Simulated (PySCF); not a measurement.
C₃H₇F₃Si₂.
Z-matrix (Å and degrees, PBE0-D3(BJ)/def2-SVP geometry), rows numbered from 1:
```
F 
C   1  1.3418
F   2  1.3417  1  107.24
F   2  1.3479  1  106.93  3   114.32
Si  2  1.9312  1  112.92  3  -124.21
C   5  1.8897  2  108.49  1   -71.87
Si  6  1.9119  5   87.27  2   -98.43
C   5  1.8900  2  107.87  1  -170.65
H   5  1.4921  2  107.33  1    58.78
H   6  1.0995  5  117.07  2    22.31
H   6  1.1022  5  112.69  2   149.06
H   7  1.4950  6  114.37  5  -128.67
H   7  1.4913  6  113.26  5   104.67
H   8  1.0998  5  116.49  2   -20.98
H   8  1.1019  5  113.40  2  -147.77
```

Level: PBE0/pcSseg-1 in PySCF, non-relativistic, on one gas-phase PBE0-D3(BJ)/def2-SVP geometry that isn't relaxed in the solvent. The solvent is an IEF-PCM continuum (van der Waals radii × 1.2). Specific hydrogen bonds and non-electrostatic terms are outside this model.

| run | E − E(gas) (kcal/mol) | HOMO (eV) | HOMO–LUMO gap (eV) | dipole (D) |
| --- | --- | --- | --- | --- |
| gas | 0.00 | -8.17 | 8.08 | 2.49 |
| P | -2.39 | -7.93 | 8.06 | 3.02 |
| Q | -1.81 | -7.97 | 8.07 | 2.88 |

Question: The runs were made in acetone and chloroform. Which run belongs to which solvent?

Answer: P = acetone, Q = chloroform. The dielectric constants are 4.711 (chloroform), 20.49 (acetone), and the energy falls further as ε rises. In this model the ground state sees the solvent through ε alone.

Question: How constant is the ratio of the lowering to (ε − 1)/(2ε + 1)?

Answer: 
| solvent | (ε − 1)/(2ε + 1) | E − E(gas) (kcal/mol) | ratio (kcal/mol) | polarisation term (kcal/mol) |
| --- | --- | --- | --- | --- |
| chloroform | 0.356 | -1.81 | -5.1 | -1.97 |
| acetone | 0.464 | -2.39 | -5.1 | -2.67 |

The ratio changes by +1.2 % in size from chloroform to acetone. The polarisation term is half the interaction of the solute with the induced surface charges.

Hardware: one thread, Arm Neoverse V2 (aarch64), no GPU (shared host). Cost: 23 s, 0.99 GiB resident at most. This is the whole shielding run at PBE0/pcSseg-1 in acetone, SCF included.
